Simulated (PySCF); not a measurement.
Molecule: `[OH][V](=[O])([O-])[O-]`, [HO4V]2-.

Numbering as in the mapped SMILES `[O:1]=[V:2]([O-:3])([O-:4])[OH:5]`. Each H is labelled by its parent atom.

Geometry PBE0-D3(BJ)/def2-SVP throughout; GIAO in PySCF 2.14.0 with density-fitted response routines, gas phase, one conformer, non-relativistic; equivalent atoms averaged; basis pcSseg-2.

**Question.** How do the absolute shieldings σ depend on the functional? (ppm; last column core-seconds on shared hosts with different chips, so compare them loosely; the GGAs took longer than the global hybrids here, which isn't the general rule, and the cause wasn't traced)

**Answer.** 
```
functional                    kind  O1/O3/O4     O5       V2  H(O5)  core-s
        HF            Hartree–Fock    -661.4  299.6  -1682.5  31.47     7.6
       LDA                     LDA    -432.3  282.9  -1431.4  28.81      19
       PBE                     GGA    -416.9  283.1  -1403.3  29.61      21
      BLYP                     GGA    -434.1  280.5  -1436.7  29.67      21
      BP86                     GGA    -417.5  281.5  -1409.4  29.70      21
      OPBE                     GGA    -402.0  282.7  -1402.0  29.96      22
       KT2                     GGA    -409.5  284.6  -1397.9  29.83      22
       KT3                     GGA    -413.9  282.3  -1422.6  30.12      55
     B97-D                     GGA    -429.8  279.5  -1472.5  29.84      22
     B3LYP           global hybrid    -497.8  287.6  -1555.2  30.14      11
      PBE0           global hybrid    -492.3  291.0  -1540.4  30.22      11
  mPW1PW91           global hybrid    -498.8  289.4  -1554.2  30.28      11
      WP04           global hybrid    -544.5  265.8  -1698.0  30.87      21
     B97-2           global hybrid    -486.7  288.0  -1560.5  30.56      19
 BHandHLYP           global hybrid    -585.8  295.0  -1690.9  30.92      19
 CAM-B3LYP  range-separated hybrid    -508.0  304.8  -1552.9  30.61      27
   wB97X-D  range-separated hybrid    -492.2  302.4  -1545.7  30.79      25
   LC-wPBE  range-separated hybrid    -468.9  320.1  -1468.8  31.09      34
```

**Question.** Which nucleus moves most, in ppm?

**Answer.** V2 (V bonded to 4 O): from -1698.0 ppm with WP04 to -1397.9 ppm with KT2. The smallest spread is 2.66 ppm, at H(O5).

Hardware for the timed runs behind this: one thread of various AMD EPYC and Intel Xeon processors. The machines were shared with other jobs.
